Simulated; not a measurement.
Stepwise reaction of trimethyl borate with hydrogen fluoride, as a gas-phase model of exchange steps in deposition or etching. ΔE in kJ/mol; ΔG adds harmonic PBE0-D4 terms to CCSD(T)/CBS, at 1 bar.

Computed with an electronic-structure code on PBE0-D4/def2-TZVP structures; ΔE is electronic, products minus reactants. CBS: MP2 limit from def2 TZ/QZ plus the TZ coupled-cluster correction, frozen cores. This one scheme is used for every species. Functionals use def2-TZVPP. B3LYP here is the variant with VWN-RPA as its local correlation; programs differ in this. Each species was taken in one conformer, which may not be the lowest.

```csv
step,reaction,PBE-D4,B3LYP-D4,ωB97M-V,CCSD(T)/CBS,ΔG(500 K)
1,`COB(OC)OC` + H–F → `COB(F)OC` + CH₃OH,-15.6,-15.9,-15.7,-9.9,-25.5
3,`COB(F)F` + H–F → `FB(F)F` + CH₃OH,-5.9,-6.0,-6.9,-3.0,-2.2
```

Problem. Give the row of step 2, `COB(F)OC` + H–F → `COB(F)F` + CH₃OH. (Best estimate.)

Solution. The program gave:
```
step                              reaction  PBE-D4  B3LYP-D4  ωB97M-V  CCSD(T)/CBS  ΔG(500 K)
   2  `COB(F)OC` + H–F → `COB(F)F` + CH₃OH   -13.0     -13.2    -13.5         -8.6      -13.1
```

Problem. By hand: ΔE of the 3 steps together at CCSD(T)/CBS.

Solution. (-9.9) + (-8.6) + (-3.0) = -21.5 kJ/mol, or -7.2 kJ/mol a step.

In ΔE step 1 is the lowest and step 3 the highest. ΔG lies between -25.5 and -2.2 kJ/mol a step. PBE-D4 differs from CCSD(T)/CBS by -5.7 to -2.9 kJ/mol a step. Isolated molecules leave out the surface, adducts and barriers. Largest T1 diagnostic: 0.012.

Wall times of runs on species here (2 to 16 atoms): PBE-D4/def2-TZVPP single point (6 runs), 0.2 to 3.2 s each on 2 to 4 threads, plus one NVIDIA H100 GPU for one of the runs; PBE0-D4/def2-TZVP vibrational analysis (6 runs), 1.2 s to 3.6 min each on 2 to 4 threads, plus one NVIDIA H100 GPU for one of the runs. They ran on AMD EPYC 7R13 or Intel Xeon 6975P-C (where recorded). Some hosts and some GPUs were shared with other jobs. The program was a development build.
